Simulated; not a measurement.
Fl, configuration [Rn] 5f14 6d10 7s2 7p2 (a chosen configuration; the ground configuration is not known).

Calculated with a radial shooting solver on a logarithmic mesh with Libxc functionals: scalar-relativistic Kohn-Sham, B86b exchange with PBE correlation, spin-unpolarised, spherical densities, finite nucleus; Fermi nuclear charge, rms radius 6.1 fm (estimated from 0.836 A^(1/3) + 0.57 fm).

Energy parts (hartree):
total: -49233.4612
kinetic: 66232.7159
electron-nucleus: -132161.7124
Hartree: 17404.5738
exchange-correlation: -709.0385

Orbitals (lengths in bohr, moments of r in powers of bohr; r(max) is where P^2 peaks):
orbital  occ.  eigenvalue (hartree)       <r>    r(max)   <1/r>
1s          2             -7417.563  0.009468  0.005008   196.3
2s          2             -1523.813   0.03979   0.03307   46.33
2p          6             -1129.443   0.04059   0.03107   32.17
3s          2             -410.2728    0.1042   0.09615   16.41
3p          6             -305.3509    0.1145    0.1054   12.60
3d         10             -244.0333    0.1059   0.08758   11.29
4s          2             -118.3033    0.2221    0.2134   7.157
4p          6             -84.38812    0.2510    0.2406   5.742
4d         10             -61.07924    0.2595    0.2436   5.123
4f         14             -39.77384    0.2458    0.2049   4.755
5s          2             -31.27495    0.4371    0.4243   3.396
5p          6             -19.94332    0.5083    0.4888   2.750
5d         10             -11.39756    0.5718    0.5369   2.352
6s          2              -5.96831    0.8827    0.8345   1.561
5f         14              -3.61976    0.6724    0.5881   1.925
6p          6              -2.85004     1.105     1.015   1.195
6d         10              -0.63167     1.545     1.294  0.8386
7s          2              -0.56942     2.167     1.884  0.5917
7p          2              -0.11918     3.603     2.839  0.3497

The highest occupied level is 7p at -3.243 eV. Summed over all electrons, <r^2> = 93.95 bohr^2, which gives a Langevin (diamagnetic) susceptibility term of -74.4 x 10^-6 cm^3/mol. The density falls to 0.001 e/bohr^3 at r = 4.85 bohr. The electron density at the nucleus is 4.889e+07 e/bohr^3 (large components only).

Timing: the calculation behind this needed 0.18 s (wall time) on one thread (processor not recorded).
